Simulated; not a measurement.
Task: Neutral americium, [Rn] 5f7 7s2. All-electron calculation, non-relativistic Kohn-Sham, r2SCAN, spin-polarised, spherical densities, point nucleus; meta-GGA in the generalised Kohn-Sham scheme. Program: a radial shooting solver on a logarithmic mesh with Libxc functionals. Every spin shell is full or empty, so the densities are truly spherical. Functionals are evaluated on that one density, not self-consistently. Rank these exchange functionals by their error against the exact value of the orbitals, and give that value: LDA, PBE, revPBE, RPBE, OPTX, WC, APBE, r2SCAN, MS2, Tao-Mo, MVS.

Result: Exact: -454.834 hartree. From best to worst, with 100 (|E| - |E exact|)/|E exact| (equal figures are ties): MVS +0.05, APBE +0.21, r2SCAN -0.22, RPBE -0.23, revPBE -0.26, PBE -0.34, WC -0.58, MS2 -0.67, Tao-Mo -0.83, OPTX +2.09, LDA -3.52.

Time and hardware: the calculation behind this took 0.83 s of wall time on one thread (processor not recorded).
